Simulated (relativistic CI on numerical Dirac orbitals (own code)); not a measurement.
## Electric-dipole lines of Db L

Method of calculation: Dirac-Coulomb-Breit CI, orbitals from a KLI potential per configuration, model QED (radiative potential, 1s self-energy scaled to tabulated hydrogen-like ionisation energies), unscaled Slater integrals (own radial code, finite nucleus).

CI space (outside the closed core [Ar] 3d10): 4s2 4p6 4d10 4f10, 4s2 4p6 4d9 4f11, 4s2 4p6 4d8 4f12, 4s2 4p6 4d10 4f9 5s, 4s2 4p5 4d10 4f11, 4s2 4p6 4d10 4f8 5s2, 4s2 4p4 4d10 4f12, 4s 4p6 4d10 4f11, 4s2 4p5 4d9 4f12, 4p6 4d10 4f12, 4s 4p6 4d9 4f12. Levels of other configurations are missing.

| λ vac (Å) | Lower | Upper | A (s⁻¹) | gf | Branching (%) |
| --- | --- | --- | --- | --- | --- |
| 26.603 | 4s2 4p6 4d10 4f10 5I_8 [1] | 4s2 4p6 4d9 4f11 5K°_8 [186] | 6.14e+10 | 1.11e-01 | 16.1 |
| 26.856 | 4s2 4p6 4d10 4f10 3G_5 [2] | 4s2 4p6 4d9 4f11 3H°_5 [197] | 7.64e+11 | 9.09e-01 | 56.9 |
| 27.002 | 4s2 4p6 4d10 4f10 3D_2 [3] | 4s2 4p6 4d9 4f11 3D°_2 [193] | 1.71e+12 | 9.33e-01 | 78.1 |
| 27.110 | 4s2 4p6 4d10 4f10 5I_8 [1] | 4s2 4p6 4d9 4f11 5I°_8 [162] | 3.70e+12 | 6.93e+00 | 99.2 |
| 27.122 | 4s2 4p6 4d10 4f10 5I_8 [1] | 4s2 4p6 4d10 4f9 5s 3K°_8 [161] | 5.92e+10 | 1.11e-01 | 99.0 |
| 27.324 | 4s2 4p6 4d10 4f10 3F_4 [6] | 4s2 4p6 4d9 4f11 3H°_5 [197] | 8.69e+10 | 1.07e-01 | 6.5 |
| 27.401 | 4s2 4p6 4d10 4f10 3D_2 [3] | 4s2 4p6 4d9 4f11 1D°_2 [178] | 2.59e+11 | 1.46e-01 | 56.6 |
| 27.417 | 4s2 4p6 4d10 4f10 3F_4 [5] | 4s2 4p6 4d9 4f11 3F°_4 [188] | 1.65e+12 | 1.67e+00 | 82.0 |
| 27.474 | 4s2 4p6 4d10 4f10 3F_4 [6] | 4s2 4p6 4d9 4f11 3F°_4 [188] | 3.19e+11 | 3.25e-01 | 15.9 |
| 27.512 | 4s2 4p6 4d10 4f10 3D_2 [3] | 4s2 4p6 4d9 4f11 3F°_3 [170] | 2.27e+12 | 1.81e+00 | 89.1 |
| 27.761 | 4s2 4p6 4d10 4f10 3G_5 [2] | 4s2 4p6 4d9 4f11 3G°_5 [150] | 3.37e+11 | 4.29e-01 | 27.7 |
| 27.774 | 4s2 4p6 4d10 4f10 1D_2 [7] | 4s2 4p6 4d9 4f11 3D°_2 [193] | 4.30e+11 | 2.49e-01 | 19.7 |
| 27.932 | 4s2 4p6 4d10 4f10 3F_4 [5] | 4s2 4p6 4d9 4f11 3F°_4 [165] | 1.69e+11 | 1.78e-01 | 42.9 |
| 27.937 | 4s2 4p6 4d10 4f10 3F_4 [6] | 4s2 4p6 4d9 4f11 3F°_3 [170] | 2.03e+11 | 1.66e-01 | 7.9 |
| 27.992 | 4s2 4p6 4d10 4f10 3F_4 [6] | 4s2 4p6 4d9 4f11 3F°_4 [165] | 1.97e+11 | 2.08e-01 | 49.9 |
| 28.137 | 4s2 4p6 4d10 4f10 5I_7 [8] | 4s2 4p6 4d9 4f11 5K°_8 [186] | 2.42e+11 | 4.89e-01 | 63.6 |
| 28.146 | 4s2 4p6 4d10 4f10 3G_5 [2] | 4s2 4p6 4d9 4f11 3H°_6 [131] | 5.56e+11 | 8.59e-01 | 89.9 |
| 28.151 | 4s2 4p6 4d10 4f10 3G_5 [2] | 4s2 4p6 4d10 4f9 5s 5H°_6 [130] | 3.14e+11 | 4.85e-01 | 90.5 |
| 28.197 | 4s2 4p6 4d10 4f10 1D_2 [7] | 4s2 4p6 4d9 4f11 1D°_2 [178] | 1.76e+11 | 1.05e-01 | 38.4 |
| 28.201 | 4s2 4p6 4d10 4f10 3F_4 [5] | 4s2 4p6 4d9 4f11 3G°_5 [150] | 1.67e+11 | 2.19e-01 | 13.8 |
| 28.261 | 4s2 4p6 4d10 4f10 3F_4 [6] | 4s2 4p6 4d9 4f11 3G°_5 [150] | 6.74e+11 | 8.87e-01 | 55.4 |
| 28.280 | 4s2 4p6 4d10 4f10 5I_8 [1] | 4s2 4p6 4d9 4f11 5K°_9 [120] | 4.58e+11 | 1.04e+00 | 91.4 |
| 28.313 | 4s2 4p6 4d10 4f10 3H_6 [4] | 4s2 4p6 4d9 4f11 3I°_7 [138] | 6.15e+11 | 1.11e+00 | 92.5 |
| 28.385 | 4s2 4p6 4d10 4f10 3F_4 [5] | 4s2 4p6 4d9 4f11 3G°_5 [143] | 5.02e+11 | 6.67e-01 | 76.9 |
| 28.385 | 4s2 4p6 4d10 4f10 5F_5 [11] | 4s2 4p6 4d9 4f11 5H°_6 [199] | 2.33e+11 | 3.65e-01 | 54.6 |
| 28.417 | 4s2 4p6 4d10 4f10 3G_4 [12] | 4s2 4p6 4d9 4f11 3H°_5 [197] | 3.82e+11 | 5.09e-01 | 28.5 |
| 28.446 | 4s2 4p6 4d10 4f10 3F_4 [6] | 4s2 4p6 4d9 4f11 3G°_5 [143] | 1.10e+11 | 1.47e-01 | 16.9 |
| 28.535 | 4s2 4p6 4d10 4f10 3G_5 [2] | 4s2 4p6 4d9 4f11 3H°_6 [123] | 3.09e+11 | 4.90e-01 | 85.0 |
| 28.578 | 4s2 4p6 4d10 4f10 5I_8 [9] | 4s2 4p6 4d9 4f11 5L°_9 [184] | 6.29e+10 | 1.46e-01 | 44.5 |
| 28.929 | 4s2 4p6 4d10 4f10 3H_6 [4] | 4s2 4p6 4d9 4f11 3I°_7 [122] | 1.42e+11 | 2.68e-01 | 68.8 |

Terms are leading LS components. Brackets give the number of a level in order of energy, since labels repeat. The list gives strong lines, with weight on those to low levels, without lines whose two gauges differ by over a factor of 2.5, among the lowest 200 of 2989 levels, so that lines to higher ones, which can be the strongest, are missing. Levels whose partners in the same complex of configurations lie outside the list can be far off, and so can their lines. Rates are taken at the computed energies, electric ones in the length gauge.

At this charge energies of transitions that change n are usually good to better than 1 %, and those within a shell (Δn = 0) to a few per cent.

LS names give the leading component of a level, which can be under half, so a name can repeat, a term be missing and a line seem to break the LS rules.

The run behind this took 1.3 s on one thread (processor not recorded).
